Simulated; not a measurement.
Isolated molecules relaxed with PBE0-D4/def2-TZVP; ΔE leaves out vibrations. CCSD(T)/CBS is the MP2 limit (def2-TZVPP, def2-QZVPP) plus CCSD(T) − MP2 in def2-TZVPP, frozen cores. This one scheme is used for every species. DFT in def2-TZVPP. B3LYP here is the variant with VWN-RPA as its local correlation; programs differ in this. Elements past krypton have def2 core potentials. For Te outer-core shells are correlated without core-valence functions, which leaves a few kJ/mol of doubt a bond. Each species was taken in one conformer, which may not be the lowest.

Consider the redistribution: `B[SiH2]O` + `CNC[TeH]` → `BNC[TeH]` + `C[SiH2]O`.

`B[SiH2]O`:

```xyz
8

B     0.754    0.199    1.138
Si   -0.595   -0.267   -0.269
O    -0.476    0.555   -1.700
H     1.746    0.836    0.929
H     0.601   -0.214    2.251
H    -1.983   -0.020    0.204
H    -0.447   -1.745   -0.478
H     0.399    0.656   -2.076
```

`CNC[TeH]`:

Z-matrix (Å, degrees):
```
C
N 1 1.449
H 1 1.091 2 109.5
H 1 1.102 2 113.9 3 -121.6
H 1 1.093 2 109.4 3 117.8
C 2 1.435 1 112.9 3 177.8
H 2 1.012 1 111.0 3 53.6
Te 6 2.159 2 109.0 1 175.3
H 6 1.099 2 115.7 1 -64.6
H 6 1.091 2 109.3 1 58.0
H 8 1.658 6 93.8 2 135.4
```

`BNC[TeH]`:

Cartesian coordinates in Å:
```
B 0.694 -1.146 -0.924
N 0.566 -0.414 0.248
C 0.103 0.932 0.351
Te -1.763 1.160 1.441
H 0.406 -0.623 -1.962
H 1.089 -2.272 -0.858
H 0.769 -0.848 1.136
H 0.798 1.572 0.899
H -0.049 1.344 -0.643
H -2.612 0.296 0.311
```

`C[SiH2]O`:

```xyz
9

C     0.918   -0.354    0.639
Si   -0.522   -0.167   -0.529
O    -1.506    1.096   -0.126
H     1.517   -1.227    0.363
H     0.573   -0.490    1.666
H     1.573    0.521    0.610
H    -1.395   -1.365   -0.478
H     0.001    0.004   -1.916
H    -1.160    1.982   -0.229
```

| level | ΔE (kcal/mol) |
| --- | --- |
| r2SCAN-D4 | -63.4 |
| PBE0-D4 | -61.7 |
| B2PLYP | -63.4 |
| PBE0 | -61.5 |
| B3LYP | -62.6 |
| SCS-MP2/def2-TZVPP | -62.8 |
| CCSD(T)/def2-TZVPP | -62.2 |
| MP2/def2-QZVPP | -64.8 |

Question: What does CCSD(T)/CBS give? (Estimate.)

Answer: Computed: -62.3 kcal/mol. The listed levels differ from it by -1.1, 0.6, -1.1, 0.8, -0.3, -0.5, 0.1, -2.5 kcal/mol.

Largest T1 diagnostic among the species: 0.012.

In def2-TZVPP, CCSD(T) changes the Hartree–Fock value by −2.7 kcal/mol (the triples alone add −0.7 kcal/mol) and MP2 changes it by −5.3 kcal/mol.

CCSD(T)/CBS has its own doubt, a few kJ/mol and more with outer-core shells, so smaller differences from it don't rank the levels.

Wall-clock times of runs on species here (8 to 11 atoms): PBE0-D4/def2-TZVPP single point (4 runs), 2 to 2.8 s each on 2 to 4 threads; r2SCAN-D4/def2-TZVPP single point (4 runs), 3.3 to 7.5 s each on 2 to 4 threads; CCSD(T)/def2-QZVPP single point, 12 s on one NVIDIA H100 GPU, with 2 threads; PBE0-D4/def2-TZVP relaxation (4 runs), 19 to 39 s each on 2 to 4 threads; CCSD(T)/def2-TZVPP single point (4 runs), 22 s to 3.4 min each on 2 to 4 threads; PBE0-D4/def2-TZVP vibrational analysis (3 runs), 49 s to 2.3 min each on 2 to 4 threads. They ran on Arm Neoverse V1 or Arm Neoverse V2 (where recorded). Some hosts and some GPUs were shared with other jobs. The program was a development build.
